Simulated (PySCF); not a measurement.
C2H4AlClO2, singlet, at a GFN2-xTB geometry (such geometries of metal compounds can be far from the true shape).

PySCF was given this input:
```python
from pyscf import gto, scf, dft, solvent

mol = gto.M(
    atom='''
Al    1.00491175    0.02898699    0.78737544
Cl    0.18348354    0.57033855    2.54858598
H     2.46869525   -0.23147191    0.53933919
O     0.07808002   -0.15765738   -0.58852285
C    -0.60151936   -0.48198680   -1.69625012
C    -0.89916732    0.70235533   -2.57648767
O    -0.92210485   -1.61040392   -1.92632384
H    -1.46109093    0.38167112   -3.44838316
H     0.03662110    1.16345806   -2.88544767
H    -1.47097971    1.43603598   -2.01215024
''',
    basis='6-31g',
    verbose=4,
)

mf = dft.RKS(mol)
mf.xc = 'm062x'
mf = mf.ddCOSMO()
mf.with_solvent.eps = 35.688
mf.kernel()
mf.analyze()
```

Question: What does this run give for the HOMO-LUMO gap, HOMO energy, number of basis functions, dipole moment, nuclear repulsion energy?

Answer: 
```json
{
  "HOMO-LUMO gap": "9.55 eV",
  "HOMO energy": "-9.70 eV",
  "number_of_basis_functions": "70",
  "dipole_moment": "3.74 D",
  "nuclear_repulsion_energy": "322.9585 Eh"
}
```
